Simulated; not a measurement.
Species: the dubnium ion Db+. Configuration: [Rn] 5f13 6d3 7s2 (not the ground configuration). Method: scalar-relativistic Kohn-Sham, PBE, spin-unpolarised, spherical densities, finite nucleus; Fermi nuclear charge, rms radius 5.96 fm (estimated from 0.836 A^(1/3) + 0.57 fm); computed with a radial shooting solver on a logarithmic mesh with Libxc functionals.

Unscreened Slater integrals over Kohn-Sham orbitals (hartree).

integral      value
F0(6d,6d)   0.41774
F2(6d,6d)   0.21838
F4(6d,6d)   0.14422
F0(6d,7s)   0.35303
G2(6d,7s)   0.13468
F0(6d,5f)   0.52949
F2(6d,5f)   0.15142
F4(6d,5f)  0.074922
G1(6d,5f)  0.061689
G3(6d,5f)  0.050964
G5(6d,5f)  0.039799
F0(6d,6p)   0.49401
F2(6d,6p)   0.23030
G1(6d,6p)   0.24977
G3(6d,6p)   0.15615
F0(7s,7s)   0.31872
F0(7s,5f)   0.40572
G3(7s,5f)  0.018527
F0(7s,6p)   0.38808
G1(7s,6p)  0.042819
F0(5f,5f)    1.0310
F2(5f,5f)   0.51913
F4(5f,5f)   0.34271
F6(5f,5f)   0.25322
F0(5f,6p)   0.75677
F2(5f,6p)   0.31425
G2(5f,6p)   0.17404
G4(5f,6p)   0.13357
F0(6p,6p)   0.65080
F2(6p,6p)   0.35618

Derived for the open shells (J is the average intra-shell exchange parameter used in DFT+U). 5f: F4/F2 = 0.660, F6/F2 = 0.488, J = (286 F2 + 195 F4 + 250 F6)/6435 = 0.04330 hartree. 6d: Racah B = F2/49 - 5 F4/441 = 0.002822 hartree, C = 35 F4/441 = 0.01145 hartree, C/B = 4.06, F4/F2 = 0.660, J = (F2 + F4)/14 = 0.02590 hartree.

Time and hardware: the run behind this took 0.18 s of wall time on one thread (processor not recorded).
